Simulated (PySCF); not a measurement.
C₄H₁₂BN₂, charge +1, singlet, at a GFN2-xTB geometry (a state made from the parent by changing its charge); PySCF with PBE0/6-31G.

PySCF was given this input:
```python
from pyscf import gto, scf, dft

mol = gto.Mole()
mol.atom = '''
    C     2.016759    0.231512    1.382941
    N     1.322343   -0.022053    0.126667
    C     2.233796   -0.302400   -0.975781
    B     0.000000    0.000000   -0.000000
    N    -1.322343    0.022053   -0.126667
    C    -2.080249    1.219616   -0.467481
    C    -2.170305   -1.148728    0.060322
    H     2.681477    1.088216    1.265848
    H     1.308425    0.436397    2.181440
    H     2.615777   -0.639622    1.650909
    H     1.683503   -0.486295   -1.894844
    H     2.901235    0.547613   -1.122437
    H     2.835534   -1.180225   -0.737375
    H    -2.633743    1.050259   -1.391855
    H    -1.418148    2.071405   -0.599366
    H    -2.792084    1.439777    0.328964
    H    -1.573780   -2.021507    0.312770
    H    -2.724928   -1.347768   -0.857437
    H    -2.883268   -0.958249    0.863382
'''
mol.basis = '6-31g'
mol.charge = 1
mol.spin = 0
mol.verbose = 4
mol.build()

mf = dft.RKS(mol)
mf.xc = 'pbe0'
mf.kernel()
```

What the program printed (banner, timings and long lists left out):

```
PySCF version 2.14.0

[INPUT] verbose = 4
[INPUT] num. atoms = 19
[INPUT] num. electrons = 54
[INPUT] charge = 1
[INPUT] spin (= nelec alpha-beta = 2S) = 0
[INPUT] symmetry False subgroup None
[INPUT] Mole.unit = angstrom
[INPUT] Symbol           X                Y                Z      unit          X                Y                Z       unit  Magmom
[...]
nuclear repulsion = 297.81424490634
number of shells = 59
number of NR pGTOs = 202
number of NR cGTOs = 87
basis = 6-31g
ecp = {}

******** <class 'pyscf.dft.rks.RKS'> ********
method = RKS
initial guess = minao
damping factor = 0
level_shift factor = 0
DIIS = <class 'pyscf.scf.diis.CDIIS'>
diis_start_cycle = 1
diis_space = 8
diis_damp = 0
SCF conv_tol = 1e-09
SCF conv_tol_grad = None
SCF max_cycles = 50
direct_scf = True
direct_scf_tol = 1e-13
XC library pyscf.dft.libxc version 7.1.2
    S. Lehtola, C. Steigemann, M. J. T. Oliveira, and M. A. L. Marques,  SoftwareX 7, 1–5 (2018)
XC functionals = pbe0
    C. Adamo and V. Barone,  J. Chem. Phys. 110, 6158 (1999)
    M. Ernzerhof and G. E. Scuseria,  J. Chem. Phys. 110, 5029 (1999)
radial grids:
    Treutler-Ahlrichs [JCP 102, 346 (1995); DOI:10.1063/1.469408] (M4) radial grids

becke partition: Becke, JCP 88, 2547 (1988); DOI:10.1063/1.454033
pruning grids: <function nwchem_prune>
grids dens level: 3
symmetrized grids: False
atomic radii adjust function: <function treutler_atomic_radii_adjust>
small_rho_cutoff = 0
Set gradient conv threshold to 3.16228e-05
Initial guess from minao.
tot grids = 216024
init E= -294.36707205561
[...]
cycle= 1 E= -293.347017689477  delta_E= 1.02  |g|= 0.231  |ddm|= 3.82
[...]
cycle= 2 E= -293.348743339815  delta_E= -0.00173  |g|= 0.232  |ddm|= 0.581
[...]
cycle= 3 E= -293.363430068402  delta_E= -0.0147  |g|= 0.0414  |ddm|= 0.258
[...]
cycle= 4 E= -293.363719077298  delta_E= -0.000289  |g|= 0.0252  |ddm|= 0.0495
[...]
cycle= 5 E= -293.363853802065  delta_E= -0.000135  |g|= 0.00141  |ddm|= 0.019
[...]
cycle= 6 E= -293.36385435019  delta_E= -5.48e-07  |g|= 0.000689  |ddm|= 0.00295
[...]
cycle= 7 E= -293.36385449014  delta_E= -1.4e-07  |g|= 8.94e-05  |ddm|= 0.000874
[...]
cycle= 8 E= -293.363854492031  delta_E= -1.89e-09  |g|= 1.29e-05  |ddm|= 8.34e-05
[...]
cycle= 9 E= -293.363854492073  delta_E= -4.23e-11  |g|= 1.82e-06  |ddm|= 1.68e-05
[...]
Extra cycle  E= -293.36385449207  delta_E= 2.73e-12  |g|= 2.53e-06  |ddm|= 3.5e-06
converged SCF energy = -293.36385449207
```
